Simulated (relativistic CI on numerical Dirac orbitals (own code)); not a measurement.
Line list: Electric-dipole lines, Mc XXXVII

Method of calculation: Dirac-Coulomb-Breit CI, orbitals from a KLI potential per configuration, model QED, unscaled Slater integrals (own radial code, finite nucleus).

Configurations in the expansion (outside the closed core [Kr] 4d10 4f14): 5s2 5p6 5d10 5f, 5s2 5p6 5d10 6s, 5s2 5p6 5d10 5g, 5s2 5p6 5d9 5f2, 5s2 5p6 5d10 6p, 5s2 5p6 5d9 5f 6s, 5s2 5p6 5d9 5f 5g, 5s2 5p6 5d10 6d, 5s2 5p5 5d10 5f2, 5s2 5p6 5d9 5f 6p, 5s2 5p6 5d10 6f, 5s2 5p6 5d10 7s, 5s2 5p5 5d10 5f 5g, 5s2 5p6 5d10 7p, 5s 5p6 5d10 5f2, 5s2 5p6 5d10 6g, 5s2 5p6 5d10 7d, 5s2 5p5 5d10 5f 6s, 5s2 5p6 5d10 8s. Double excitations out of closed p, d and f shells are left out; levels of such configurations are missing from the list, as are those of other unlisted configurations, and high levels can miss mixing partners.

```tsv
λ vac (nm)	Lower	Upper	A (s⁻¹)	E lower (Ry)	E upper (Ry)
2.9160	5s2 5p6 5d10 5f 2F°_5/2 [1]	5s2 5p6 5d9 5f 6p 2G_7/2 [207]	2.88e+12	0.0000	31.2509
2.9231	5s2 5p6 5d10 5f 2F°_7/2 [2]	5s2 5p6 5d9 5f 6p 2G_9/2 [225]	2.49e+12	0.8166	31.9911
3.4316	5s2 5p6 5d10 5f 2F°_5/2 [1]	5s2 5p6 5d9 5f 6p 2F_5/2 [184]	2.92e+12	0.0000	26.5554
3.4452	5s2 5p6 5d10 5f 2F°_7/2 [2]	5s2 5p6 5d9 5f 6p 2F_7/2 [192]	3.90e+12	0.8166	27.2672
3.4575	5s2 5p6 5d10 5f 2F°_7/2 [2]	5s2 5p6 5d9 5f 6p 2G_9/2 [191]	2.68e+12	0.8166	27.1727
3.4884	5s2 5p6 5d10 5f 2F°_5/2 [1]	5s2 5p6 5d9 5f 6p 2G_7/2 [181]	2.18e+12	0.0000	26.1231
4.1173	5s2 5p6 5d10 5f 2F°_5/2 [1]	5s2 5p6 5d9 5f2 2F_5/2 [139]	1.38e+13	0.0000	22.1329
4.1289	5s2 5p6 5d10 6s 2S_1/2 [3]	5s2 5p6 5d9 5f 6s 2P°_3/2 [178]	1.47e+13	2.6163	24.6866
4.1316	5s2 5p6 5d10 6p 2P°_1/2 [4]	5s2 5p6 5d9 5f 6p 2D_3/2 [194]	1.49e+13	6.8286	28.8844
4.1330	5s2 5p6 5d10 6s 2S_1/2 [3]	5s2 5p6 5d9 5f 6s 2P°_1/2 [177]	1.47e+13	2.6163	24.6650
4.1433	5s2 5p6 5d10 6p 2P°_1/2 [4]	5s2 5p6 5d9 5f 6p 2P_1/2 [193]	1.53e+13	6.8286	28.8225
4.1473	5s2 5p6 5d10 5f 2F°_7/2 [2]	5s2 5p6 5d9 5f2 2F_7/2 [153]	1.35e+13	0.8166	22.7892
4.1667	5s2 5p6 5d10 5f 2F°_5/2 [1]	5s2 5p6 5d9 5f2 2D_3/2 [137]	1.01e+13	0.0000	21.8701
4.1740	5s2 5p6 5d10 5f 2F°_7/2 [2]	5s2 5p6 5d9 5f2 2D_5/2 [148]	1.08e+13	0.8166	22.6488
4.1838	5s2 5p6 5d10 5f 2F°_7/2 [2]	5s2 5p6 5d9 5f2 2G_9/2 [147]	1.16e+13	0.8166	22.5972
4.2666	5s2 5p6 5d10 5f 2F°_5/2 [1]	5s2 5p6 5d9 5f2 2G_7/2 [131]	1.05e+13	0.0000	21.3581
4.9801	5s2 5p6 5d9 5f2 2K_13/2 [9]	5s2 5p5 5d10 5f2 2K°_15/2 [319]	1.13e+12	15.8262	34.1242
5.0104	5s2 5p6 5d9 5f2 2K_13/2 [9]	5s2 5p6 5d9 5f 5g 2L°_15/2 [311]	1.66e+12	15.8262	34.0137
5.0529	5s2 5p6 5d9 5f2 4K_15/2 [19]	5s2 5p6 5d9 5f 5g 4L°_17/2 [353]	2.13e+12	16.4889	34.5234
5.0683	5s2 5p6 5d9 5f2 2L_17/2 [25]	5s2 5p6 5d9 5f 5g 4L°_19/2 [367]	1.87e+12	16.6916	34.6714
```

Terms are leading LS components. Brackets give the number of a level in order of energy, since labels repeat. The list gives strong lines, with weight on those to low levels, without lines whose two gauges differ by over a factor of 2.5, among the lowest 400 of 812 levels, so that lines to higher ones, which can be the strongest, are missing. Levels whose partners in the same complex of configurations lie outside the list can be far off, and so can their lines. Rates are taken at the computed energies, electric ones in the length gauge.

At this charge transitions that keep the count of f electrons are usually good to a few per cent. Terms inside the open d or f shell come out 10 to 20 % too wide with unscaled integrals. Levels that differ in their count of f electrons can be misplaced by several ten thousand cm⁻¹, since the correlation energy of f electrons is missing or only estimated; rates across such gaps can be off by orders of magnitude.

LS names give the leading component of a level, which can be under half, so a name can repeat, a term be missing and a line seem to break the LS rules.

Time and hardware: the calculation behind this took 2.4 s (wall time) on one thread of Arm Neoverse V1. The host was shared with other jobs.
